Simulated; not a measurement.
One change: `B1C=C[SiH2]1` becomes `FC1=CB[SiH2]1`.

PBE0-D4/def2-TZVP geometries, multiplicity 1.

```json
{"property": "LUMO energy (ωB97M-V/def2-TZVPP) / eV", "`B1C=C[SiH2]1`": "0.49"}
{"property": "HOMO–LUMO gap (PBE0/def2-TZVPP) / eV", "`B1C=C[SiH2]1`": "6.09"}
{"property": "HOMO–LUMO gap (ωB97M-V/def2-TZVPP) / eV", "`B1C=C[SiH2]1`": "10.26"}
{"property": "HOMO energy (PBE/def2-TZVPP) / eV", "`B1C=C[SiH2]1`": "-6.49"}
{"property": "size of the dipole moment (B3LYP/def2-TZVPP) / D", "`B1C=C[SiH2]1`": "1.08"}
{"property": "ideal-gas entropy at 298 K and 1 bar (rigid rotor, harmonic PBE0-D4/def2-TZVP) / J/(mol·K)", "`B1C=C[SiH2]1`": "291"}
```

Task: Give the same properties after the change, and the shifts. (An estimate is asked.)

Result: The calculation gave: 
| property | `FC1=CB[SiH2]1` | shift |
| --- | --- | --- |
| LUMO energy (ωB97M-V/def2-TZVPP) / eV | 0.03 | -0.46 |
| HOMO–LUMO gap (PBE0/def2-TZVPP) / eV | 5.91 | -0.18 |
| HOMO–LUMO gap (ωB97M-V/def2-TZVPP) / eV | 10.10 | -0.16 |
| HOMO energy (PBE/def2-TZVPP) / eV | -6.71 | -0.22 |
| size of the dipole moment (B3LYP/def2-TZVPP) / D | 0.41 | -0.67 |
| ideal-gas entropy at 298 K and 1 bar (rigid rotor, harmonic PBE0-D4/def2-TZVP) / J/(mol·K) | 313 | 22 |

With PBE0 the HOMO falls by 0.29 eV and the LUMO falls by 0.47 eV, so the gap narrows by about 0.18 eV. PBE moves the HOMO by -0.22 eV and ωB97M-V by -0.30 eV. Dipoles are sizes alone; their direction can turn.

B3LYP here is the variant with VWN-RPA as its local correlation; programs differ in this.

Positive LUMOs are unbound, so they and the gaps depend on the basis.

Wall-clock times of runs on species here (9 atoms): PBE0-D4/def2-TZVPP single point (2 runs), 2.2 to 4 s each; B97M-V/def2-TZVPP single point (2 runs), 9 to 13 s each; wB97M-V/def2-TZVPP single point (2 runs), 10 to 16 s each; PBE0-D4/def2-TZVP relaxation (2 runs), 29 to 55 s each; PBE0-D4/def2-TZVP vibrational analysis (2 runs), 98 s to 3.1 min each. They ran on 2 threads of Arm Neoverse V1 or Arm Neoverse V2. The hosts were shared, so the times are rough. The program was a development build.
